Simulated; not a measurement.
One start relaxed at several levels (unnamed code in def2-TZVP; the program runs unrestricted): OV, multiplicity 6.

```xyz
2

V      0.0683    -0.0274    -0.7599
O     -0.0683     0.0274     0.7599
```
Charge 0, spin multiplicity 6.

Bonds are judged by distance (1.2 times the sum of covalent radii, 1.32 for bridging hydrogen, 1.5 where pieces are held stiffly; atoms across a flat four-ring of two O, N, S or halogen bridges, and doubly bridged s-block atoms, are not joined).

The multiplicity alone is fixed; the levels may sit in different spatial states.

```
level         first stationary point  lowering from it (kcal/mol)  final structure  point group  O–V bonds (Å)  lowest mode (cm⁻¹)  rough cost (core-s, shared machine)
------------  ----------------------  ---------------------------  ---------------  -----------  -------------  ------------------  -----------------------------------
PBE                          minimum                          0.0       same bonds          C∞v          1.868                 645                                   90
r2SCAN                       minimum                          0.0       same bonds          C∞v          1.868                 652                                  200
B3LYP (VWN5)                 minimum                          0.0       same bonds          C∞v          1.881                 639                                   80
PBE0                         minimum                          0.0       same bonds          C∞v              ?                   ?                                   80
```

Question: Estimate the withheld PBE0 entries.

Answer: 
- PBE0, O–V bonds (Å): 1.866
- PBE0, lowest mode (cm⁻¹): 656

At the end point <S²> = 8.76.
PBE: At this level the state lies 77.6 kcal/mol above the end found at multiplicity 4.
r2SCAN: At this level the state lies 65.4 kcal/mol above the end found at multiplicity 4.
B3LYP (VWN5): At this level the state lies 63.3 kcal/mol above the end found at multiplicity 4.
PBE0: At this level the state lies 60.8 kcal/mol above the end found at multiplicity 4.
